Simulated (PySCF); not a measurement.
Geometries of 5 isomers of C2H10BN, from PBE0-D3(BJ)/def2-SVP geometry optimisation, gas phase in PySCF. One conformer each, no zero-point energy, no frequencies.

Problem. Which is lowest in electronic energy at this level?
A.
```xyz
14
angstrom
B     -0.043    1.431   -0.640
N      0.055    0.054    0.229
C      1.209   -0.760   -0.168
C     -1.197   -0.709    0.188
H      1.020    2.014   -0.455
H     -0.201    1.077   -1.804
H     -1.006    2.041   -0.189
H      0.204    0.365    1.190
H      2.117   -0.152   -0.086
H      1.083   -1.049   -1.219
H      1.297   -1.663    0.457
H     -1.133   -1.619    0.805
H     -2.015   -0.070    0.539
H     -1.399   -0.985   -0.856
```
B.
```xyz
14
angstrom
C     -1.634    0.200   -0.129
C     -0.695   -0.657    0.718
B      0.727    0.019    1.072
N      1.517    0.289   -0.344
H     -1.808    1.181    0.343
H     -2.620   -0.266   -0.293
H     -1.229    0.402   -1.139
H     -0.560   -1.645    0.232
H     -1.189   -0.888    1.678
H      1.487   -0.706    1.709
H      0.629    1.139    1.573
H      1.689   -0.586   -0.842
H      0.967    0.891   -0.958
H      2.416    0.742   -0.181
```
C.
```xyz
14
angstrom
C     -0.588    1.369    0.320
B     -0.007    0.105   -0.501
C      1.301   -0.587    0.146
N     -1.196   -1.048   -0.453
H      0.142    2.195    0.304
H     -0.774    1.146    1.389
H     -1.525    1.783   -0.096
H      0.109    0.326   -1.710
H      1.641   -1.493   -0.389
H      1.166   -0.864    1.210
H      2.149    0.117    0.120
H     -1.390   -1.321    0.513
H     -2.064   -0.698   -0.861
H     -0.917   -1.884   -0.966
```
D.
```xyz
14
angstrom
C     -1.977    0.160    0.204
B     -0.566    0.322   -0.558
N      0.597   -0.267    0.434
C      1.958   -0.210   -0.104
H     -2.245   -0.890    0.428
H     -2.038    0.723    1.154
H     -2.788    0.551   -0.433
H     -0.462   -0.358   -1.580
H     -0.228    1.491   -0.753
H      0.539    0.253    1.312
H      0.345   -1.230    0.665
H      2.192    0.834   -0.347
H      1.989   -0.789   -1.036
H      2.700   -0.605    0.606
```
E.
```xyz
14
angstrom
B      2.044   -0.389   -0.051
N      0.532    0.116   -0.371
C     -0.516   -0.458    0.488
C     -1.906    0.049    0.165
H      2.762    0.194   -0.856
H      2.030   -1.604   -0.216
H      2.265   -0.066    1.111
H      0.516    1.136   -0.301
H      0.330   -0.095   -1.350
H     -0.444   -1.550    0.379
H     -0.229   -0.231    1.524
H     -1.980    1.141    0.286
H     -2.645   -0.407    0.839
H     -2.202   -0.202   -0.867
```

Solution. C. That is `C[BH-](C)[NH3+]`, 8.8 kcal/mol below the next.

| SMILES | atoms numbered as above | E (Eh) | relative (kcal/mol) | relative (kJ/mol) | dipole (D) |
| --- | --- | --- | --- | --- | --- |
| C[BH-](C)[NH3+] | [CH3:1][BH-:2]([CH3:3])[NH3+:4] | -161.54534 | 0.0 | 0.0 | 5.04 |
| CC[BH2-][NH3+] | [CH3:1][CH2:2][BH2-:3][NH3+:4] | -161.53139 | 8.8 | 36.6 | 5.13 |
| C[BH2-][NH2+]C | [CH3:1][BH2-:2][NH2+:3][CH3:4] | -161.52630 | 12.0 | 50.0 | 5.22 |
| [BH3-][NH2+]CC | [BH3-:1][NH2+:2][CH2:3][CH3:4] | -161.51948 | 16.2 | 67.9 | 5.85 |
| [BH3-][NH+](C)C | [BH3-:1][NH+:2]([CH3:3])[CH3:4] | -161.50958 | 22.4 | 93.9 | 5.39 |

Cost: 5 timed runs behind this (PBE0-D3(BJ)/def2-SVP geometry optimisation; inputs of 14 atoms) took 13 to 35 s of wall time each (median 21 s), on one thread of various Arm Neoverse and Intel Xeon processors (where recorded). Some hosts were shared, so the times are rough.
